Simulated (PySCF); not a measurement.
Someone meant to run DF-MP2/def2-SVP in PySCF on H3S2 (SMILES S[SH2+]), charge +1, singlet, at a GFN2-xTB geometry.

The PySCF input:
```python
from pyscf import gto, scf, mp

mol = gto.M(
    atom='''
S     0.89471452   -0.18887481    0.57551646
S    -0.81381738    0.17485042   -0.55549326
H     1.71622334   -0.21103748   -0.48209323
H    -1.36011437    1.18712254    0.17331225
H    -1.65046318   -0.75169482   -0.01159030
''',
    basis='def2-svp',
    charge=1,
    verbose=4,
)

mf = scf.RHF(mol)
mf = mf.density_fit(auxbasis='def2-universal-jkfit')
mf.kernel()

pt = mf.MP2(frozen=10)
pt.kernel()
print('E(MP2) = %.10f' % pt.e_tot)
```

What the program printed (banner, timings and long lists left out):

```
PySCF version 2.14.0

[INPUT] verbose = 4
[INPUT] num. atoms = 5
[INPUT] num. electrons = 34
[INPUT] charge = 1
[INPUT] spin (= nelec alpha-beta = 2S) = 0
[INPUT] symmetry False subgroup None
[INPUT] Mole.unit = angstrom
[INPUT] Symbol           X                Y                Z      unit          X                Y                Z       unit  Magmom
[INPUT]  1 S      0.894714520000  -0.188874810000   0.575516460000 AA    1.690765402472  -0.356921662729   1.087568489579 Bohr   0.0
[INPUT]  2 S     -0.813817380000   0.174850420000  -0.555493260000 AA   -1.537891963611   0.330419406565  -1.049730125442 Bohr   0.0
[INPUT]  3 H      1.716223340000  -0.211037480000  -0.482093230000 AA    3.243192081186  -0.398803039218  -0.911024171207 Bohr   0.0
[INPUT]  4 H     -1.360114370000   1.187122540000   0.173312250000 AA   -2.570243657385   2.243336476898   0.327512686532 Bohr   0.0
[INPUT]  5 H     -1.650463180000  -0.751694820000  -0.011590300000 AA   -3.118923388879  -1.420497339054  -0.021902492702 Bohr   0.0

nuclear repulsion = 94.075836925169
number of shells = 25
number of NR pGTOs = 93
number of NR cGTOs = 51
basis = def2-svp
ecp = {}

******** <class 'pyscf.df.df_jk.DFRHF'> ********
method = DFRHF
initial guess = minao
damping factor = 0
level_shift factor = 0
DIIS = <class 'pyscf.scf.diis.CDIIS'>
diis_start_cycle = 1
diis_space = 8
diis_damp = 0
SCF conv_tol = 1e-09
SCF conv_tol_grad = None
SCF max_cycles = 50
direct_scf = False
Set gradient conv threshold to 3.16228e-05
Initial guess from minao.
******** <class 'pyscf.df.df.DF'> ********
auxbasis = def2-universal-jkfit
init E= -796.597421264676
  HOMO = -0.298255732805744  LUMO = -0.00913176242013636  gap/eV = 7.86746
cycle= 1 E= -796.177892070703  delta_E= 0.42  |g|= 0.421  |ddm|= 2.06
  HOMO = -0.6314551216779  LUMO = -0.190149980502162  gap/eV = 12.00852
cycle= 2 E= -796.2405393521  delta_E= -0.0626  |g|= 0.153  |ddm|= 0.754
  HOMO = -0.626610880183603  LUMO = -0.142316102333655  gap/eV = 13.17833
cycle= 3 E= -796.247413014493  delta_E= -0.00687  |g|= 0.0317  |ddm|= 0.193
  HOMO = -0.62200874937924  LUMO = -0.136796075306057  gap/eV = 13.20331
cycle= 4 E= -796.247966695061  delta_E= -0.000554  |g|= 0.00815  |ddm|= 0.0501
  HOMO = -0.624922539696033  LUMO = -0.137498119635836  gap/eV = 13.26349
cycle= 5 E= -796.248010412645  delta_E= -4.37e-05  |g|= 0.00202  |ddm|= 0.0157
  HOMO = -0.624674839271896  LUMO = -0.137298843792304  gap/eV = 13.26218
cycle= 6 E= -796.248013847463  delta_E= -3.43e-06  |g|= 0.00063  |ddm|= 0.00493
  HOMO = -0.624917243031976  LUMO = -0.137390118905869  gap/eV = 13.26629
cycle= 7 E= -796.248014162624  delta_E= -3.15e-07  |g|= 0.000178  |ddm|= 0.00165
  HOMO = -0.624934810197304  LUMO = -0.137380055392088  gap/eV = 13.26704
cycle= 8 E= -796.248014196794  delta_E= -3.42e-08  |g|= 4.16e-05  |ddm|= 0.00062
  HOMO = -0.62494056679727  LUMO = -0.137380137779898  gap/eV = 13.26720
cycle= 9 E= -796.248014198796  delta_E= -2e-09  |g|= 6.94e-06  |ddm|= 0.000165
  HOMO = -0.624940608979239  LUMO = -0.137379983789952  gap/eV = 13.26720
cycle= 10 E= -796.248014198847  delta_E= -5.17e-11  |g|= 2.05e-06  |ddm|= 1.92e-05
  HOMO = -0.624940695977426  LUMO = -0.137380026445797  gap/eV = 13.26720
Extra cycle  E= -796.248014198852  delta_E= -4.21e-12  |g|= 8.78e-07  |ddm|= 3.91e-06
converged SCF energy = -796.248014198852

******** <class 'pyscf.mp.dfmp2.DFRMP2'> ********
nocc = 17, nmo = 51
E(DFRMP2) = -796.535390988242  E_corr = -0.287376789390289
E(SCS-DFRMP2) = -796.536437235404  E_corr = -0.288423036552392
E_corr(same-spin) = -0.0651105123645639
E_corr(oppo-spin) = -0.222266277025725
E(MP2) = -796.5353909882
```

Q: Find the mistake and give the fix.

A: frozen was passed through mf.MP2(...) on a density-fitted mean field. The run ends without an error, but with the wrong result: -796.53539 Eh against -796.51636 Eh for the correct input (-11.94 kcal/mol). Signs: MP2 correlation energy -0.2874 Eh in place of -0.2683 Eh. Mend: mp.MP2(mf, frozen=10).
```diff
-pt = mf.MP2(frozen=10)
+pt = mp.MP2(mf, frozen=10)
 pt.kernel()
```
